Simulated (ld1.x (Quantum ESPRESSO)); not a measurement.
## uranium: ultrasoft pseudisation with PBE, scalar-relativistic reference atom.

The input file (ld1.x (Quantum ESPRESSO) 7.5):

```
&input
   title='U', zed=92., rel=1, dft='PBE', iswitch=3,
   config='[Rn] 5f3 6d1 7s2 7p0',
   nld=4, rlderiv=4.95, eminld=-6.0, emaxld=5.0, deld=0.02
 /
 &inputp
   pseudotype=3, tm=.true., lloc=-2, rcloc=1.90,
   nlcc=.false.,
   which_augfun='PSQ', rmatch_augfun_nc=.true.,
   file_pseudopw='U.UPF', file_wfcaegen='ae.wfc', file_wfcncgen='nc.wfc', file_beta='beta', file_chi='chi', file_wfcusgen='us.wfc'
 /
8
6S  1  0   2.00   0.00  1.85  2.35  0.0
7S  2  0   2.00   0.00  1.85  2.35  0.0
6P  2  1   6.00   0.00  2.50  2.95  0.0
7P  3  1   0.00   0.00  2.50  2.95  0.0
6D  3  2   1.00   0.00  3.45  4.55  0.0
6D  3  2   0.00   1.20  3.45  4.55  0.0
5F  4  3   3.00   0.00  1.40  1.55  0.0
5F  4  3   0.00   4.70  1.40  1.55  0.0
 &test
   configts(1)='5f3 6s2 6p6 6d1 7s2 7p0'
 /
```

Command:

```bash
ld1.x < U.in > U.out
```

Resulting log (shortened: banner, matrices, multipoles, cross overlaps and the repeated all-electron block are left out):

```
[... start of the log left out ...]
     s(4F/4F) =  1.000000  <r> =   0.3546  <r2> =    0.1472  r(max) =   0.2839
     s(6P/6P) =  1.000000  <r> =   1.8201  <r2> =    3.7309  r(max) =   1.6132
     s(5F/5F) =  1.000000  <r> =   1.4985  <r2> =    2.8566  r(max) =   1.0547
     s(6D/6D) =  1.000000  <r> =   3.2870  <r2> =   13.0207  r(max) =   2.4066
     s(7S/7S) =  1.000000  <r> =   4.0642  <r2> =   18.6888  r(max) =   3.5016
     s(7P/7P) =  1.000000  <r> =   6.1180  <r2> =   43.0587  r(max) =   4.9690

     ------------------------ End of All-electron run ------------------------

     --------------------- Generating US pseudopotential ---------------------

      Generating local potential from pseudized AE potential:
      Matching radius rcloc =   1.9000
      Enforcing V''(0)=0 (lloc=-2)

      Local pseudo, rcloc= 1.922 Estimated cut-off energy=     8.60 Ry
      Wfc-us  6S rcutus= 2.347  Estimated cut-off energy=    10.14 Ry
      Wfc-us  7S rcutus= 2.347  Estimated cut-off energy=    20.28 Ry
      Wfc-us  6P rcutus= 2.939  Estimated cut-off energy=    10.01 Ry
      Wfc-us  7P rcutus= 2.939  Estimated cut-off energy=    18.51 Ry
      Wfc-us  6D rcutus= 4.496  Estimated cut-off energy=     5.81 Ry
      Wfc-us  6D rcutus= 4.496  Estimated cut-off energy=     5.92 Ry
      Wfc-us  5F rcutus= 1.535  Estimated cut-off energy=    66.43 Ry
      Wfc-us  5F rcutus= 1.535  Estimated cut-off energy=   111.70 Ry

      Problem with multipole  5  2:  5  2 l3=  4      0.0000150

     Q pseudized with Bessel functions
     Expected ecutrho=     304.2517 due to l1=  3   l2=  3

 %%%%%%%%%%%%%%%%%%%%%%%%%%%%%%%%%%%%%%%%%%%%%%%%%%%%%%%%%%%%%%%%%%%%%%%%%%%%%%
     Error in routine chargeps (1):
     negative rho
 %%%%%%%%%%%%%%%%%%%%%%%%%%%%%%%%%%%%%%%%%%%%%%%%%%%%%%%%%%%%%%%%%%%%%%%%%%%%%%

     stopping ...
```

The run stopped because the spherical valence density built from the smooth waves and the augmentation charge turned negative at some radius.

The run took about 0.23 s on one core of a shared server CPU.
